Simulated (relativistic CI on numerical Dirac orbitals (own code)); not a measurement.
Calculated at this level of theory: Dirac-Coulomb-Breit CI, separate exchange-only KLI orbitals for each configuration, model QED, unscaled Slater integrals (own radial code, finite nucleus).

CI space (outside the closed core [Kr] 4d10 4f14): 5s2 5p6 5d, 5s2 5p6 5f, 5s2 5p5 5d2, 5s2 5p6 5g, 5s2 5p5 5d 5f, 5s2 5p6 6s, 5s 5p6 5d2, 5s2 5p5 5d 5g, 5s2 5p6 6p, 5s 5p6 5d 5f, 5s2 5p6 6d, 5s2 5p5 5d 6s, 5s 5p6 5d 5g, 5s2 5p6 6f, 5s2 5p5 5d 6p, 5s2 5p6 7s, 5s2 5p6 6g, 5s2 5p6 7p, 5s 5p6 5f 6s, 5s2 5p5 5d 6d, 5p6 5d3, 5p5 5d4, 5p5 5d3 5f, 5p6 5d 5f2, 5p6 5f3, 5p5 5d2 5f2, 5p6 5f2 5g, 5p5 5d 5f3, 5p6 5f2 6s, 5s 5p6 5f2, 5s 5p5 5f3. Double excitations out of closed p, d and f shells are left out; levels of such configurations are missing from the list, as are those of other unlisted configurations, and high levels can miss mixing partners. These lack a partner that the ground configuration has and come out too high: 5s2 5p5 5d 5g, 5s2 5p5 5d 6s, 5s2 5p5 5d 6p, 5s2 5p5 5d 6d, 5s2 5p6 6p.

At this charge energies of transitions that change n are usually good to better than 1 %, and those within a shell (Δn = 0) to a few per cent.

Outline of the computed level scheme of Mc XLVII. Lowest level of each configuration: 5s2 5p6 5d 2D_3/2 at 0.000 eV; 5s2 5p5 5d2 4D°_3/2 at 174.011 eV; 5s2 5p6 5f 2F°_5/2 at 285.519 eV; 5s2 5p6 6s 2S_1/2 at 377.018 eV; 5s2 5p6 6p 2P°_1/2 at 438.083 eV; 5s2 5p5 5d 5f 4G_5/2 at 439.837 eV.

Some strong electric-dipole decays among the lowest 45 levels: 5s2 5p6 5f 2F°_5/2 → 5s2 5p6 5d 2D_3/2 (4.7e+12 s⁻¹); 5s2 5p6 6p 2P°_1/2 → 5s2 5p6 5d 2D_3/2 (4.6e+12 s⁻¹); 5s2 5p5 5d2 2D°_5/2 → 5s2 5p6 5d 2D_5/2 (3.7e+12 s⁻¹); 5s2 5p6 5f 2F°_7/2 → 5s2 5p6 5d 2D_5/2 (3.0e+12 s⁻¹); 5s2 5p5 5d2 2P°_1/2 → 5s2 5p6 5d 2D_3/2 (3.0e+12 s⁻¹); 5s2 5p5 5d2 2P°_3/2 → 5s2 5p6 5d 2D_5/2 (2.6e+12 s⁻¹); 5s2 5p5 5d2 2D°_3/2 → 5s2 5p6 5d 2D_3/2 (2.6e+12 s⁻¹); 5s2 5p5 5d 5f 4F_3/2 → 5s2 5p5 5d2 4D°_1/2 (2.5e+12 s⁻¹).

LS names give the leading component of a level, which can be under half, so a name can repeat, a term be missing and a line seem to break the LS rules.

The run behind this needed 15 s (wall time) on one thread of Arm Neoverse V1. The host was shared with other jobs, which can slow a run.
